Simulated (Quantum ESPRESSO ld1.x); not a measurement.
Results of a calculation; reference values are marked as such.
Q: The aim is neutral gadolinium in [Xe] 4f7 5d1 6s2. What will ld1.x (Quantum ESPRESSO 7.5) do with this input?

```
 &input
    zed=64.0,
    iswitch=1,
    rel=1,
    lsd=1,
    dft='PZ',
    config='[Xe] 4f7 5d1 6s2',
    isic=1,
    latt=1,
    prefix='ld1',
    max_out_wfc=37,
    file_charge='ld1.rho',
 /
```

A: Refused. The program stops in ld1_readin with "isic and latter correction not allowed": the two corrections exclude each other.

Output (excerpt):

```
     Program LD1 v.7.5 starts

 %%%%%%%%%%%%%%%%%%%%%%%%%%%%%%%%%%%%%%%%%%%%%%%%%%%%%%%%%%%%%%%%%%%%%%%%%%%%%%
     Error in routine ld1_readin (1):
     isic and latter correction not allowed
 %%%%%%%%%%%%%%%%%%%%%%%%%%%%%%%%%%%%%%%%%%%%%%%%%%%%%%%%%%%%%%%%%%%%%%%%%%%%%%

     stopping ...
```

Run on one thread of a shared host, so times are rough (Intel(R) Xeon(R) Processor @ 2.60GHz): 0.44 s of CPU time, 0.56 s wall, peak memory 26 MiB.
